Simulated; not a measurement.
Kinetic energies: the exact non-interacting value of the Kohn-Sham orbitals and orbital-free approximations, as 100 (|E| - |E exact|)/|E exact|, negative where the magnitude is too small. Species: Mc [Rn] 5f14 6d10 7s2 7p3; Fr4+ [Hg] 6p3; Se33+ 1s1; Mo [Kr] 4d5 5s1. Method: non-relativistic Kohn-Sham, exchange-only PBE, spin-polarised, spherical densities, point nucleus; computed with a radial shooting solver on a logarithmic mesh with Libxc functionals. Every spin shell is full or empty, so the densities are truly spherical. Functionals are evaluated on that one density, not self-consistently.

functional	Mc	Fr4+	Se33+	Mo
exact (hartree)	43581.9	22470.9	577.778	3975.05
Thomas-Fermi	-4.10	-4.48	-8.23	-5.57
TF + vW	+27.22	+29.94	+91.77	+38.47
TF + vW/9	-0.62	-0.65	+2.88	-0.68
TF + vW/5	+2.16	+2.41	+11.77	+3.24
LC94	+0.04	+0.04	+2.36	+0.08
APBEK	+0.05	+0.06	+2.20	+0.14
revAPBEK	+0.16	+0.19	+3.09	+0.34
PG1	+10.79	+12.03	+55.48	+16.19

Timing: 4 timed runs behind this needed 0.03 to 0.26 s of wall time each, on one thread (processor not recorded).
